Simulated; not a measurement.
Species: Th2+. Configuration: [Hg] 5f1 6p5 6d1 7s1 (not the ground configuration).

All-electron calculation, scalar-relativistic Kohn-Sham, r2SCAN, spin-unpolarised, spherical densities, finite nucleus; meta-GGA in the generalised Kohn-Sham scheme; Fermi nuclear charge, rms radius 5.7848 fm. Program: a radial shooting solver on a logarithmic mesh with Libxc functionals.

Energy parts (hartree):
part                       energy
total                 -26435.1494
kinetic                30781.8376
electron-nucleus      -66593.8972
Hartree                 9830.3119
exchange-correlation    -453.4016

Orbitals (lengths in bohr, moments of r in powers of bohr; <r^-3> diverges for s and p1/2):
\begin{tabular}{lrrrrr}
orbital & occ. & eigenvalue (hartree) & <r^2> & <r^-3> & <r^4> \\ \hline
1s & 2 & -4044.266 & 0.0002786 & - & 2.204e-07 \\
2s & 2 & -751.6757 & 0.004173 & - & 0.00003049 \\
2p & 6 & -629.4091 & 0.003690 & 43300 & 0.00002718 \\
3s & 2 & -189.2749 & 0.02669 & - & 0.001075 \\
3p & 6 & -155.0048 & 0.02841 & 10440 & 0.001264 \\
3d & 10 & -124.1055 & 0.02365 & 1179 & 0.0009765 \\
4s & 2 & -48.25080 & 0.1240 & - & 0.02202 \\
4p & 6 & -37.00290 & 0.1439 & 2707 & 0.03026 \\
4d & 10 & -25.24978 & 0.1580 & 277.7 & 0.03856 \\
4f & 14 & -12.68661 & 0.1611 & 61.05 & 0.04699 \\
5s & 2 & -11.02648 & 0.5468 & - & 0.4201 \\
5p & 6 & -7.60874 & 0.6936 & 611.6 & 0.6896 \\
5d & 10 & -3.87923 & 0.9858 & 50.57 & 1.482 \\
5f & 1 & -0.61706 & 3.018 & 4.421 & 19.10 \\
6s & 2 & -2.22393 & 2.667 & - & 10.15 \\
6p & 5 & -1.38540 & 3.912 & 103.0 & 22.41 \\
6d & 1 & -0.57222 & 8.510 & 5.269 & 113.8 \\
7s & 1 & -0.56940 & 14.13 & - & 279.6 \\
\end{tabular}

The highest occupied level is 7s at -15.494 eV. The density falls to 0.001 e/bohr^3 at r = 4.64 bohr. The electron density at the nucleus is 5.726e+06 e/bohr^3 (large components only). Summed over all electrons, <r^2> = 71.10 bohr^2, which gives a Langevin (diamagnetic) susceptibility term of -56.3 x 10^-6 cm^3/mol.

Run time: the calculation behind this took 0.27 s of wall time on one thread of Intel Xeon Platinum 8259CL. The host was shared with other jobs, which can slow a run.
